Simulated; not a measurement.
Reactions of CH$_{7}$FOSi$_{2}$, SMILES `FCO[SiH2][SiH3]`.

Computed with an electronic-structure code on PBE0-D4/def2-TZVP structures; ΔE is electronic, products minus reactants. CCSD(T)/CBS is the MP2 limit (def2-TZVPP, def2-QZVPP) plus CCSD(T) − MP2 in def2-TZVPP, frozen cores. This one scheme is used for every species. Functionals use def2-TZVPP. def2 core potentials past Kr. For Sn outer-core shells are correlated without core-valence functions, which leaves a few kJ/mol of doubt a bond. One conformer a species, not always the lowest.

| reaction | CCSD(T)/CBS(def2) (kcal/mol) |
| --- | --- |
| `FCO[SiH2][SiH3]` + `[CH2]1[NH][AlH]1` → `[SiH3][SiH2][N]1[CH2][AlH]1` + `OCF` | 1.3 |
| `FCO[SiH2][SiH3]` + `[OH][SnH3]` → `[SiH3][SiH2][O][SnH3]` + `OCF` | -6.6 |
| `FCO[SiH2][SiH3]` + `N[C@@H](F)[Si@@H](O)F` → `O[SiH](F)[SiH2][SiH3]` + `NC(F)OCF` | 22.4 |
| `FCO[SiH2][SiH3]` + H₂ → `[SiH3][SiH3]` + `OCF` | 12.8 |
| `FCO[SiH2][SiH3]` + `CC(N)N` → `CC(N)N[SiH3]` + `FCO[SiH3]` | ? |

Problem. Fill in the missing values. (Estimate.)

Solution. Computed: `FCO[SiH2][SiH3]` + `CC(N)N` → `CC(N)N[SiH3]` + `FCO[SiH3]`: -11.9 kcal/mol.

Largest T1 diagnostic: 0.015, for `[CH2]1[NH][AlH]1`.

Wall-clock times of runs on species here (2 to 15 atoms): PBE0-D4/def2-TZVPP single point (14 runs), 0.05 to 4.2 s each; CCSD(T)/def2-TZVPP single point (14 runs), 0.1 s to 18 min each. They ran on 2 to 4 threads of various Arm Neoverse and Intel Xeon processors (where recorded). Some hosts were shared, and the program was a development build.
